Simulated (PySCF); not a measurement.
# What settings do to a single point of [Nd(O2)]+

The sound run of [Nd(O2)]+ (singlet in the valence; each metal's 4f electrons, 3 of them, lie in its core potential, out of spins and levels) uses PySCF 2.14.0, RKS BP86, Nd lcecp-1-SVP with ECP49, O def2-SVP; non-relativistic Hamiltonian with scalar-relativistic core potentials where named; density fitting; no spin-orbit coupling, grid (50, 194), threshold 1e-8 Eh and 55 cycles, at the relaxed geometry:

```xyz
3

Nd    0.0000    0.0000   -0.2264
O     0.7490    0.0000    1.6673
O    -0.7490    0.0000    1.6673
```

There Nd1 has a Mulliken charge of 1.32 e and the dipole about the centre of mass is 7.29 D. Each run below changes one thing and starts from free metal ions and neutral atoms unless it says otherwise; with 55 cycles, smearing, a level shift and second-order steps follow where DIIS fails, and their cycles count. Energy shifts count from the sound run. On f atoms grids over 110 angular points are at least (60, 302).

```csv
change,outcome,cycles,energy shift (eV),largest force component (eV/Å),charge on Nd1 (e),dipole about the centre of mass (D)
threshold 1e-06,converged,8,0.0000,0.01,1.32,7.27
"grid (10, 14)",converged,10,1.96,5.18,1.10,6.85
all coordinates × 1.12,converged,12,1.10,5.59,1.42,8.56
start from a density of up to 30 smeared cycles (not counted),converged,8,0.0000,0.00,1.32,7.29
```

(1) How does the run with this change end: cycle limit 8?

Unsound on purpose, so not properties of the compound: grid (10, 14).

Forces carry noise of the integration grid, about 0.01 to 0.03 eV/Å.

An lcecp potential fixes the number of 4f electrons, so in runs with it no electron can move into or out of that shell.

Answers

(1) outcome not converged, cycles 8.

Run times: 7 timed runs behind this (inputs of 3 atoms; 1 unconverged or failed) lasted 0.8 to 11 s of wall time each (median 1.7 s), on 2 threads of Arm Neoverse V1. The hosts were shared, so the times are rough.
